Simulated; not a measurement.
Computed with an electronic-structure code on PBE0-D4/def2-TZVP structures; ΔE is electronic, products minus reactants. CBS: MP2 limit from def2 TZ/QZ plus the TZ coupled-cluster correction, frozen cores. Functionals use def2-TZVPP. One conformer a species, not always the lowest.

`BCB(C)Cl` + `C=[C](N)[AlH2]` → `B[C](=C)[AlH2]` + `CB(Cl)CN`  (redistribution)

`BCB(C)Cl`:

Z-matrix (Å, degrees):
```
C
B 1 1.564
B 1 1.552 2 106.6
H 1 1.099 2 104.8 3 113.6
H 1 1.090 2 112.2 3 -124.8
Cl 2 1.769 1 118.0 3 100.5
C 2 1.557 1 124.0 3 -79.6
H 3 1.196 1 121.3 2 -108.7
H 3 1.198 1 120.0 2 69.3
H 7 1.092 2 113.1 1 15.1
H 7 1.098 2 107.9 1 -103.7
H 7 1.092 2 112.5 1 139.8
```

`C=[C](N)[AlH2]`:

```xyz
10

C    -0.369    1.265    0.534
C    -0.019   -0.007    0.257
N     0.003   -1.005    1.210
Al    0.515   -0.288   -1.594
H    -0.702    1.585    1.521
H    -0.316    2.031   -0.230
H    -0.037   -1.957    0.893
H    -0.493   -0.843    2.074
H     0.843   -1.755   -2.117
H     0.575    0.974   -2.548
```

`B[C](=C)[AlH2]`:

Z-matrix (Å, degrees):
```
B
C 1 1.544
H 1 1.202 2 119.3
H 1 1.199 2 122.1 3 180.0
C 2 1.350 1 116.5 3 -0.0
Al 2 1.951 1 125.8 3 180.0
H 5 1.092 2 121.6 1 0.0
H 5 1.091 2 123.2 1 -180.0
H 6 1.586 2 121.7 1 -0.0
H 6 1.591 2 117.4 1 180.0
```

`CB(Cl)CN`:

Cartesian coordinates in Å:
```
C 0.180 0.311 -1.858
B -0.235 0.463 -0.365
Cl -1.305 1.800 0.077
C 0.223 -0.535 0.741
N 0.043 -0.139 2.119
H 0.908 1.098 -2.093
H 0.654 -0.649 -2.075
H -0.659 0.463 -2.541
H 1.279 -0.772 0.550
H -0.312 -1.466 0.454
H 0.052 -0.931 2.746
H -0.829 0.357 2.247
```

```csv
level,ΔE (kJ/mol)
PBE-D4,53.0
ωB97M-V,42.9
CCSD(T)/def2-TZVPP,36.9
HF/def2-QZVPP,26.5
```

Q: What does CCSD(T)/CBS give? (An estimate is asked.)

A: the program gave: +37.6 kJ/mol. The listed levels differ from it by 15.4, 5.3, -0.7, -11.1 kJ/mol.

Largest T1 diagnostic among the species: 0.012.

From PBE to PBE0 (25 % exact exchange), in def2-TZVPP and without D4, ΔE moves by −4.9 kJ/mol. In def2-TZVPP, CCSD(T) changes the Hartree–Fock value by +10.5 kJ/mol (the triples alone add +1.7 kJ/mol) and MP2 changes it by +14.3 kJ/mol.

CCSD(T)/CBS has its own doubt, a few kJ/mol and more with outer-core shells, so smaller differences from it don't rank the levels.

Wall-clock times of runs on species here (10 to 12 atoms): PBE-D4/def2-TZVPP single point (4 runs), 2.7 to 3.5 s each on 2 to 4 threads; PBE0-D4/def2-TZVPP single point (4 runs), 3.1 to 3.6 s each on 2 to 4 threads; wB97M-V/def2-TZVPP single point (4 runs), 12 to 16 s each on 2 to 4 threads; MP2/def2-QZVPP single point (4 runs), 25 to 27 s each on 2 to 4 threads; CCSD(T)/def2-TZVPP single point (4 runs), 82 s to 3.4 min each on 2 to 4 threads; PBE0-D4/def2-TZVP vibrational analysis (2 runs), 2.6 to 2.8 min each on 2 threads. The processor was Arm Neoverse V1. The hosts were shared with other jobs. The program was a development build.
